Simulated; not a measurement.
**Nudged elastic band run: BF₃H₅NO**

The input (input.yaml):

```yaml
crystal:
  periodic: [false, false, false]
  atoms:
    - { symbol: B, position_ang: [0.323636, -1.239586, 0.028052] }
    - { symbol: O, position_ang: [0.901607, -0.213155, -0.87677] }
    - { symbol: F, position_ang: [-1.109323, -1.221947, -0.181316] }
    - { symbol: F, position_ang: [0.889786, -2.493249, -0.183796] }
    - { symbol: H, position_ang: [-0.259791, 1.009814, 1.171609] }
    - { symbol: F, position_ang: [0.516539, -0.753705, 1.381794] }
    - { symbol: H, position_ang: [0.118493, 1.019768, -0.432506] }
    - { symbol: "N", position_ang: [-0.643657, 1.345668, 0.27509] }
    - { symbol: H, position_ang: [1.573383, -0.507138, -1.505214] }
    - { symbol: H, position_ang: [-1.432373, 0.720059, 0.059427] }
    - { symbol: H, position_ang: [-0.8783, 2.333372, 0.263631] }
basis:
  gaussian: { orbitals: "6-31G" }
hamiltonian:
  xc: cam_b3lyp
  dispersion: d4
neb:
  order_check: false
  images: 7
  f_tol: 0.05
  max_iterations: 60
  spring: 50.0
  final_atoms:
    - { symbol: B, position_ang: [0.36970657, -1.44318089, 0.04490298] }
    - { symbol: O, position_ang: [0.47676554, -0.29408441, -0.92829997] }
    - { symbol: F, position_ang: [-0.48006315, -2.43359019, -0.47136276] }
    - { symbol: F, position_ang: [1.64953378, -1.93272775, 0.3455895] }
    - { symbol: H, position_ang: [-0.63965534, 0.81191776, 1.05409788] }
    - { symbol: F, position_ang: [-0.23235677, -0.83371314, 1.22732925] }
    - { symbol: H, position_ang: [-0.04979343, 0.87844992, -0.45730387] }
    - { symbol: "N", position_ang: [-0.55747548, 1.5458424, 0.32090157] }
    - { symbol: H, position_ang: [0.89797663, -0.49540807, -1.77506218] }
    - { symbol: H, position_ang: [-1.46845168, 1.88007227, 0.01654369] }
    - { symbol: H, position_ang: [0.03381333, 2.31632311, 0.62266491] }
  initial_path:
    images:
      - { positions_ang: [[0.323636, -1.239586, 0.028052], [0.901607, -0.213155, -0.87677], [-1.109323, -1.221947, -0.181316], [0.889786, -2.493249, -0.183796], [-0.259791, 1.009814, 1.171609], [0.516539, -0.753705, 1.381794], [0.118493, 1.019768, -0.432506], [-0.643657, 1.345668, 0.27509], [1.573383, -0.507138, -1.505214], [-1.432373, 0.720059, 0.059427], [-0.8783, 2.333372, 0.263631]] }
      - { positions_ang: [[0.30867902, -1.30903132, 0.01446275], [0.80195848, -0.2264159, -0.96151182], [-1.05819452, -1.43627696, -0.18508021], [1.00807736, -2.42549212, -0.11341684], [-0.27597826, 0.88514321, 1.15139908], [0.41828743, -0.71034042, 1.37618995], [0.06969935, 0.95303069, -0.4987236], [-0.6382139, 1.38652955, 0.2711954], [1.54291201, -0.41132258, -1.44237623], [-1.47761535, 0.94768811, 0.07904224], [-0.69961161, 2.34638873, 0.30882028]] }
      - { positions_ang: [[0.29372204, -1.37847664, 0.00087351], [0.70230996, -0.23967679, -1.04625363], [-1.00706605, -1.65060693, -0.18884442], [1.12636873, -2.35773524, -0.04303768], [-0.29216552, 0.76047242, 1.13118915], [0.32003585, -0.66697584, 1.37058591], [0.02090569, 0.88629339, -0.56494121], [-0.6327708, 1.4273911, 0.26730079], [1.51244101, -0.31550716, -1.37953846], [-1.52285771, 1.17531722, 0.09865748], [-0.52092321, 2.35940546, 0.35400957]] }
      - { positions_ang: [[0.27876506, -1.44792196, -0.01271574], [0.60266144, -0.25293769, -1.13099545], [-0.95593757, -1.86493689, -0.19260862], [1.24466009, -2.28997836, 0.02734147], [-0.30835278, 0.63580164, 1.11097923], [0.22178428, -0.62361126, 1.36498186], [-0.02788796, 0.81955608, -0.63115881], [-0.6273277, 1.46825266, 0.26340619], [1.48197002, -0.21969174, -1.31670069], [-1.56810006, 1.40294634, 0.11827272], [-0.34223482, 2.37242219, 0.39919885]] }
      - { positions_ang: [[0.26380808, -1.51736728, -0.02630499], [0.50301292, -0.26619858, -1.21573727], [-0.9048091, -2.07926685, -0.19637283], [1.36295146, -2.22222148, 0.09772063], [-0.32454004, 0.51113085, 1.0907693], [0.12353271, -0.58024667, 1.35937782], [-0.07668161, 0.75281877, -0.69737642], [-0.6218846, 1.50911421, 0.25951159], [1.45149902, -0.12387632, -1.25386292], [-1.61334241, 1.63057545, 0.13788796], [-0.16354643, 2.38543892, 0.44438813]] }
      - { positions_ang: [[0.2902827, -1.49882068, -0.008503], [0.49645108, -0.27317004, -1.14387794], [-0.79862261, -2.16784769, -0.26512031], [1.43459704, -2.14984805, 0.15968785], [-0.40331887, 0.58632758, 1.08160145], [0.03456034, -0.64361329, 1.32636568], [-0.06995957, 0.78422656, -0.63735828], [-0.60578232, 1.51829626, 0.27485908], [1.31311842, -0.21675926, -1.38416274], [-1.57711973, 1.69294965, 0.10755189], [-0.11420649, 2.36815996, 0.48895733]] }
      - { positions_ang: [[0.31675732, -1.48027409, 0.009299], [0.48988923, -0.2801415, -1.07201862], [-0.69243612, -2.25642852, -0.33386779], [1.50624262, -2.07747462, 0.22165506], [-0.48209769, 0.6615243, 1.07243359], [-0.05441203, -0.70697991, 1.29335354], [-0.06323752, 0.81563434, -0.57734014], [-0.58968004, 1.52747831, 0.29020658], [1.17473782, -0.3096422, -1.51446255], [-1.54089704, 1.75532386, 0.07721582], [-0.06486655, 2.35088101, 0.53352652]] }
      - { positions_ang: [[0.34323195, -1.46172749, 0.02710099], [0.48332739, -0.28711295, -1.00015929], [-0.58624963, -2.34500936, -0.40261527], [1.5778882, -2.00510118, 0.28362228], [-0.56087652, 0.73672103, 1.06326573], [-0.1433844, -0.77034652, 1.26034139], [-0.05651548, 0.84704213, -0.51732201], [-0.57357776, 1.53666035, 0.30555407], [1.03635723, -0.40252513, -1.64476237], [-1.50467436, 1.81769807, 0.04687976], [-0.01552661, 2.33360206, 0.57809572]] }
      - { positions_ang: [[0.36970657, -1.44318089, 0.04490298], [0.47676554, -0.29408441, -0.92829997], [-0.48006315, -2.43359019, -0.47136276], [1.64953378, -1.93272775, 0.3455895], [-0.63965534, 0.81191776, 1.05409788], [-0.23235677, -0.83371314, 1.22732925], [-0.04979343, 0.87844992, -0.45730387], [-0.55747548, 1.5458424, 0.32090157], [0.89797663, -0.49540807, -1.77506218], [-1.46845168, 1.88007227, 0.01654369], [0.03381333, 2.31632311, 0.62266491]] }
```

Run as:

```bash
$ dft run input.yaml --threads 2 --pin off --max-ram 3072MiB --backend cpu --events-out ev --progress --plain --runs-dir out
```

Output, in part (warnings, iteration lines, the closing report on the highest movable image, with atoms numbered from 0):

```
NEB end point (image 0): max|allowed force component| = 2.959e-2 eV/Å (the criterion of neb.relax_end_points is 1.000e-2)
NEB end point (image 8): max|allowed force component| = 2.503e-2 eV/Å (the criterion of neb.relax_end_points is 1.000e-2)
NEB iter   1: max|band force component| = 1.199e1 eV/Å  barrier→ = 1.9112 eV  barrier← = 1.9130 eV  Δτ_max = 0.1915 Å  (217 SCF iters)
NEB iter   2: max|band force component| = 3.644e0 eV/Å  barrier→ = 1.0504 eV  barrier← = 1.0522 eV  Δτ_max = 0.1928 Å  (190 SCF iters)
NEB iter   3: max|band force component| = 2.689e0 eV/Å  barrier→ = 0.5139 eV  barrier← = 0.5157 eV  Δτ_max = 0.1174 Å  (191 SCF iters)
NEB iter   4: max|band force component| = 9.905e-1 eV/Å  barrier→ = 0.1506 eV  barrier← = 0.1523 eV  Δτ_max = 0.1072 Å  (188 SCF iters)
NEB iter   5: max|band force component| = 5.405e-1 eV/Å  barrier→ = 0.0589 eV  barrier← = 0.0607 eV  Δτ_max = 0.0836 Å  (187 SCF iters)
NEB iter   6: max|band force component| = 2.150e-1 eV/Å  barrier→ = 0.0350 eV  barrier← = 0.0368 eV  CI = image 4  Δτ_max = 0.0883 Å  (187 SCF iters)
NEB iter   7: max|band force component| = 1.743e-1 eV/Å  barrier→ = 0.0298 eV  barrier← = 0.0316 eV  CI = image 4  Δτ_max = 0.0606 Å  (184 SCF iters)
NEB iter   8: max|band force component| = 9.607e-2 eV/Å  barrier→ = 0.0261 eV  barrier← = 0.0279 eV  CI = image 4  Δτ_max = 0.0570 Å  (187 SCF iters)
NEB iter   9: max|band force component| = 1.535e-1 eV/Å  barrier→ = 0.0240 eV  barrier← = 0.0258 eV  CI = image 4  Δτ_max = 0.0287 Å  (179 SCF iters)
NEB iter  10: max|band force component| = 8.937e-2 eV/Å  barrier→ = 0.0230 eV  barrier← = 0.0248 eV  CI = image 4  Δτ_max = 0.0203 Å  (176 SCF iters)
NEB iter  11: max|band force component| = 3.582e-2 eV/Å  barrier→ = 0.0227 eV  barrier← = 0.0245 eV  CI = image 4  Δτ_max = 0.0000 Å  (340 SCF iters)
Total energy: -12445.04717848 eV, -457.3470482530 hartree
Atom 0 at     0.355133    -1.331759     0.046361 Å, force     0.007798     0.035895     0.005029 eV/Å
Atom 1 at     0.791490    -0.220934    -0.861926 Å, force    -0.015436    -0.023225     0.017293 eV/Å
Atom 2 at    -0.972492    -1.699555    -0.279164 Å, force     0.000371    -0.008577     0.002935 eV/Å
Atom 3 at     1.262392    -2.390193    -0.013456 Å, force    -0.009994    -0.002396     0.004870 eV/Å
Atom 4 at    -0.431153     0.800700     1.086407 Å, force    -0.000912     0.004729     0.000341 eV/Å
Atom 5 at     0.311847    -0.717187     1.374888 Å, force    -0.000164    -0.016616     0.000852 eV/Å
Atom 6 at     0.018493     0.918498    -0.473396 Å, force    -0.007828     0.014234     0.013170 eV/Å
Atom 7 at    -0.648359     1.417607     0.273964 Å, force    -0.002262    -0.008229    -0.015172 eV/Å
Atom 8 at     1.357587    -0.471869    -1.602767 Å, force     0.017193     0.011154    -0.029071 eV/Å
Atom 9 at    -1.623112     1.301546     0.001588 Å, force     0.009135     0.001722     0.000535 eV/Å
Atom 10 at    -0.421826     2.393046     0.447501 Å, force     0.002099    -0.008691    -0.000782 eV/Å
Dipole moment:    -0.363730     1.771039    -0.292514 e Å
```

The run converged. Another band between the same ends (7 images) ends at a top of the same energy, where a vibrational analysis finds 1 clearly imaginary mode. Limits of this set-up: no polarisation functions.

Final band:

```
image  path coordinate (Å)  energy (eV)
    0                 0.00        0.000
    1                 0.30        0.002
    2                 0.60        0.009
    3                 0.89        0.018
    4                 1.19        0.023
    5                 1.61        0.017
    6                 2.02        0.007
    7                 2.44        0.000
    8                 2.86       -0.002
```

Run time: 2.4 min on 2 threads of Arm Neoverse V2 (shared host), peak memory 0.16 GiB.
